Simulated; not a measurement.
PBE against PBE0 for VH3. Each level is taken at its own relaxed geometries (where no basis is named, def2-TZVP; correlated levels with the program's default frozen cores; DFT functionals carry a dispersion term only where D3 is named; B3LYP without a tag has the VWN-RPA local term).

The structure compared is the lowest at PBE0 among those that both levels reach and that pass the checks made (clear bonding, no singlet with degenerate open orbitals and, where defined, T1 under 0.022 for singlets or 0.03 for open shells and <S²> within 0.1 of the pure value). Its geometry at PBE0:

```xyz
4

V     -0.0003     0.0005     0.0114
H      1.6721    -0.0135    -0.0047
H     -0.8256     1.4555    -0.0194
H     -0.8463    -1.4424     0.0127
```
Charge 0, spin multiplicity 3.

| quantity | B3LYP/6-31G* | PBE | r2SCAN | B3LYP (VWN5) | PBE0 | MP2/6-31G* | PBE − PBE0 |
|---|---|---|---|---|---|---|---|
| mean V–H bond of the triplet (Å) | 1.682 | 1.676 | 1.674 | 1.676 | 1.673 | 1.687 | +0.003 |

The triplet is trigonal planar. At PBE this structure has one imaginary mode (49i cm⁻¹, out of plane), so the PBE bond length is that of a shallow saddle point, not of a confirmed minimum; at r2SCAN all modes are real. Open shells are unrestricted. Only some starts were tried; other isomers or loose complexes may lie lower. Multiplicity 1 is left out (<S²> = 1.006 at PBE0). The multiplicity alone is fixed; the levels may sit in different spatial states. CCSD(T) was run as well and its T1 diagnostic is 0.039 or more at all its ends: a warning sign that the checks above can't see in DFT.

PBE0 is itself an approximate functional, so these are differences between two approximations. Differences are taken before rounding.
Like structures have the same bonds, angles within 12° and torsions within 30°; open shells and d-metal species must also agree within 0.045 Å and 12 % in the top mode, and such a diatomic may not be both longer by over 0.015 Å and stiffer by over 3 % at one level, to screen out the grossest mismatches of electronic state.
MP2/6-31G*: Frozen core orbitals: 5, fewer than the noble-gas cores hold.
Bonds are judged by distance (1.2 times the sum of covalent radii, 1.32 for bridging hydrogen, 1.5 where pieces are held stiffly; atoms across a flat four-ring of two O, N, S or halogen bridges, and doubly bridged s-block atoms, are not joined).
